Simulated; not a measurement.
Program: an electronic-structure code. Geometries: PBE0-D4/def2-TZVP. ΔE: electronic, gas phase. CCSD(T)/CBS adds triple-zeta CCSD(T) − MP2 to the extrapolated MP2 energy (def2 sets, frozen cores). This one scheme is used for every species. DFT in def2-TZVPP. B3LYP here is the variant with VWN-RPA as its local correlation; programs differ in this. Elements past krypton have def2 core potentials. For In outer-core shells are correlated without core-valence functions, which leaves a few kJ/mol of doubt a bond. Each species was taken in one conformer, which may not be the lowest. Close contacts that the SMILES don't draw, and that count in the energies: F···In 2.62 Å in `[OH][InH][S][SiH2]F`.

Consider the ligand exchange at the Si–S bond: `[OH][InH][S][SiH2]F` + PH₃ → `F[SiH2]P` + `[OH][InH][SH]`.

`[OH][InH][S][SiH2]F`:

```xyz
9

O    -2.525    0.929    0.476
In   -0.649    1.402    0.090
S     0.837    0.040    1.490
Si    1.260   -1.137   -0.182
F     0.280   -0.571   -1.368
H    -2.585    0.185    1.082
H    -0.171    2.705   -0.879
H     2.637   -0.988   -0.704
H     0.916   -2.565   -0.005
```

PH₃:

Z-matrix (Å, degrees):
```
P
H 1 1.420
H 1 1.420 2 93.1
H 1 1.420 2 93.1 3 93.3
```

`F[SiH2]P`:

```xyz
7

F    -1.146    1.728   -0.386
Si   -0.466    0.505    0.394
P     1.197   -0.311   -0.874
H     0.115    1.023    1.657
H    -1.542   -0.473    0.688
H     0.345   -1.187   -1.598
H     1.495   -1.285    0.120
```

`[OH][InH][SH]`:

```xyz
6

O     0.226    1.497    0.091
In    0.048   -0.428    0.545
S    -0.507   -1.604   -1.433
H     0.453    2.053    0.839
H     0.273   -1.047    2.115
H    -0.492   -0.471   -2.157
```

```tsv
level	ΔE (kcal/mol)	difference from CCSD(T)/CBS
PBE-D4	11.3	-3.1
r2SCAN-D4	13.3	-1.1
PBE0-D4	12.1	-2.3
B3LYP-D4	12.4	-2.0
ωB97X-V	13.4	-1.0
ωB97M-V	14.2	-0.2
B2PLYP	12.6	-1.8
PBE	10.5	-3.9
r2SCAN	13.0	-1.4
PBE0	11.4	-3.0
B3LYP	11.0	-3.4
HF/def2-TZVPP	13.2	-1.2
MP2/def2-TZVPP	14.6	0.2
SCS-MP2/def2-TZVPP	14.3	-0.1
CCSD/def2-TZVPP	13.2	-1.2
CCSD(T)/def2-TZVPP	13.5	-0.9
HF/def2-QZVPP	13.2	-1.2
MP2/def2-QZVPP	15.1	0.7
SCS-MP2/def2-QZVPP	14.7	0.3
HF/CBS(def2)	13.2	-1.2
MP2/CBS(def2)	15.5	1.1
CCSD/CBS(def2)	14.1	-0.3
CCSD(T)/CBS	14.4	0
```

Largest T1 diagnostic among the species: 0.016.

From PBE to PBE0 (25 % exact exchange), in def2-TZVPP and without D4, ΔE moves by +0.9 kcal/mol. The D4 term adds +1.4 kcal/mol with B3LYP and +0.8 kcal/mol with PBE0; it sums over pairs of atoms, weighted by their polarisabilities, and B3LYP, whose exchange is more repulsive, gets the larger term.

CCSD(T)/CBS has its own doubt, a few kJ/mol and more with outer-core shells, so smaller differences from it don't rank the levels.

Wall-clock times of runs on species here (4 to 9 atoms): PBE-D4/def2-TZVPP single point (4 runs), 0.7 to 3.1 s each; B3LYP-D4/def2-TZVPP single point (4 runs), 0.85 to 7.5 s each; wB97X-V/def2-TZVPP single point (4 runs), 2 to 11 s each; B97M-V/def2-TZVPP single point (3 runs), 2.4 to 11 s each; MP2/def2-QZVPP single point (2 runs), 12 to 28 s each; PBE0-D4/def2-TZVP vibrational analysis (3 runs), 8.5 s to 3 min each. They ran on 2 to 4 threads of various AMD EPYC and Arm Neoverse processors (where recorded). Some hosts were shared, and the program was a development build.
